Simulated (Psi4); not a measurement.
H$_{6}$Al$_{2}$, singlet, at a GFN2-xTB geometry (such geometries of metal compounds can be far from the true shape), atoms displaced at random by about 0.05 Å a coordinate.

Here is a job for Psi4.
```
memory 2 GB

molecule {
0 1
  Al    1.27061591   -0.06760039    0.09310272
  Al   -1.21349343    0.09994853   -0.14424572
  H     0.08100412    1.16907439   -0.57344871
  H     1.12193811    0.08033901    1.54977685
  H     2.70163572   -0.02582528   -0.69323653
  H     0.07022017   -1.18250764   -0.52437900
  H    -1.27487908   -0.01146287    1.53232759
  H    -2.52788281   -0.05281608   -0.91647424
}

set basis 3-21g

optimize('b3lyp')
print_variables()
```

What does this run give for the total energy at the end of the optimisation, nuclear repulsion energy, dipole moment?


| Property | Result |
|---|---|
| total energy at the end of the optimisation | -485.773647 Ha |
| nuclear repulsion energy | 76.4460 Eh |
| dipole moment | 0.00 D |
